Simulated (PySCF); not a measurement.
Identify the unknown among the candidates.

All candidates are C4H9ClSSi2.

| technique | computed result |
| --- | --- |
| 13C NMR | chemical shifts (computed TMS as zero) by class: 115.4 (1 C), 84.6 (1 C), 5.8 (1 C), -4.3 (1 C) ppm [GIAO PBE0/pcSseg-1] |
| NMR, other nuclei | isotropic shieldings of nuclei other than C and H, by class: 371 (1 Si), 379 (1 Si), 720 (1 S), 899 (1 Cl) ppm [GIAO PBE0/pcSseg-1] |
| 1H NMR | chemical shifts (computed TMS as zero) by class: 5.83 (1 H), 4.93 (1 H), 4.83 (1 H), 2.15 (3 H), 0.48 (3 H) ppm [GIAO PBE0/pcSseg-1] |
| Dipole | 1.16 D [PBE0/pcSseg-1] |
| Rotational structure | rotational constants A, B, C: 1.654, 0.479, 0.390 GHz [GFN2-xTB] |

Gas-phase values; electronic properties from PySCF, density fitting. Levels stand in brackets. Isolated species at its GFN2-xTB geometry (one conformer only). NMR classes are plain means over equivalent atoms (diastereotopic ones count apart unless rotation or inversion swaps them), as if these changed places fast.

Question: Which candidate is it?
A. `C=C[SiH2]S[Si@H](Cl)C=C`
B. `C=CC(=C)[SiH2]S[SiH2]Cl`
C. `CC#C[Si@@H](Cl)S[SiH2]C`
D. `C#C[Si@H](C[SiH2]Cl)SC`
E. `Cl[Si@]1(C2CC2)[SiH2]CS1`

Answer: C. It is `CC#C[Si@@H](Cl)S[SiH2]C`. Numbering: `[CH3:1][C:2]#[C:3][Si@@H:4]([Cl:5])[S:6][SiH2:7][CH3:8]`. Its formula, C4H9ClSSi2, gives 2 degrees of unsaturation: 0 rings and 2 π bonds in the structure found. 4 carbons fall into 4 classes; from least to most shielded: alkyne carbon [C2] (115.4 ppm), alkyne carbon [C3] (84.6 ppm), propargylic carbon [C1] (5.8 ppm), Si-methyl carbon [C8] (-4.3 ppm). Hydrogen classes from least to most shielded: 1 H on a chlorine-bound silicon, Si4 (5.83 ppm), 1 H on an SiH2 silicon, Si7 (4.93 ppm), 1 H on an SiH2 silicon, Si7 (4.83 ppm), 3 H on a propargylic carbon, C1 (2.15 ppm), 3 H on an Si-methyl carbon, C8 (0.48 ppm). The other shieldings belong to: 371 ppm, chlorine-bound silicon [Si4]; 379 ppm, SiH2 silicon [Si7]; 720 ppm, sulfur bonded to 2 Si [S6]; 899 ppm, silicon-bound chlorine [Cl5]. The optimised geometry has point group C1 and is an asymmetric top.

The others, at the same levels:
- `C=CC(=C)[SiH2]S[SiH2]Cl` fails: its computed 13C shifts are 147.8 (1 C), 147.3 (1 C), 144.7 (1 C), 127.9 (1 C) ppm, 1H shifts are 6.71 (1 H), 6.31 (1 H), 6.16 (1 H), 6.11 (1 H), 5.65 (1 H), 5.50 (2 H), 5.27 (2 H) ppm and rotational constant A is 1.288 GHz (against 1.654 GHz).
- `C#C[Si@H](C[SiH2]Cl)SC` fails: its computed 13C shifts are 105.9 (1 C), 88.0 (1 C), 14.0 (1 C), 4.4 (1 C) ppm, 1H shifts are 5.33 (1 H), 5.15 (1 H), 4.96 (1 H), 2.17 (3 H), 2.14 (1 H), 0.82 (1 H), 0.58 (1 H) ppm and rotational constant A is 1.971 GHz (against 1.654 GHz).
- `C=C[SiH2]S[Si@H](Cl)C=C` fails: its computed 13C shifts are 146.9 (1 C), 146.1 (1 C), 144.9 (1 C), 134.4 (1 C) ppm, 1H shifts are 6.74 (1 H), 6.70 (1 H), 6.64 (1 H), 6.62 (1 H), 6.43 (1 H), 6.25 (1 H), 5.99 (1 H), 5.22 (1 H), 5.16 (1 H) ppm and rotational constant A is 2.021 GHz (against 1.654 GHz).
- `Cl[Si@]1(C2CC2)[SiH2]CS1` fails: its computed 13C shifts are 8.1 (1 C), 6.2 (1 C), 5.4 (1 C), 2.7 (1 C) ppm, 1H shifts are 5.06 (1 H), 5.05 (1 H), 2.19 (1 H), 1.91 (1 H), 1.01 (1 H), 0.82 (1 H), 0.67 (1 H), 0.31 (1 H), 0.01 (1 H) ppm and rotational constant A is 1.076 GHz (against 1.654 GHz).

Each candidate is one conformer, not necessarily the lowest. Dipoles, sizes and rotational constants follow the conformer. The torsions of the flexible species, by atom-mapped SMILES:
- `[CH3:1][C:2]#[C:3][Si@@H:4]([Cl:5])[S:6][SiH2:7][CH3:8]`: C3–Si4–S6–Si7 -162°, Si4–S6–Si7–C8 -172°
- `[CH2:1]=[CH:2][C:3](=[CH2:4])[SiH2:5][S:6][SiH2:7][Cl:8]`: C1–C2–C3–C4 178°, C2–C3–Si5–S6 63°, C3–Si5–S6–Si7 40°, Si5–S6–Si7–Cl8 51°
- `[CH:1]#[C:2][Si@H:3]([CH2:4][SiH2:5][Cl:6])[S:7][CH3:8]`: C2–Si3–C4–Si5 66°, Si3–C4–Si5–Cl6 -179°, C2–Si3–S7–C8 -55°
- `[CH2:1]=[CH:2][SiH2:3][S:4][Si@H:5]([Cl:6])[CH:7]=[CH2:8]`: C1–C2–Si3–S4 0°, C2–Si3–S4–Si5 -172°, Si3–S4–Si5–Cl6 -52°, S4–Si5–C7–C8 -170°
- `[Cl:1][Si@:2]1([CH:3]2[CH2:4][CH2:5]2)[SiH2:6][CH2:7][S:8]1`: Cl1–Si2–C3–C4 179°

Timing: 5 timed runs behind this (PBE0/pcSseg-1 NMR shielding; inputs of 17 atoms) took 74 s to 3.7 min of wall time each (median 90 s), on one thread of Arm Neoverse N1 or Intel Xeon at 2.5 GHz. The hosts were shared, so the times are rough.
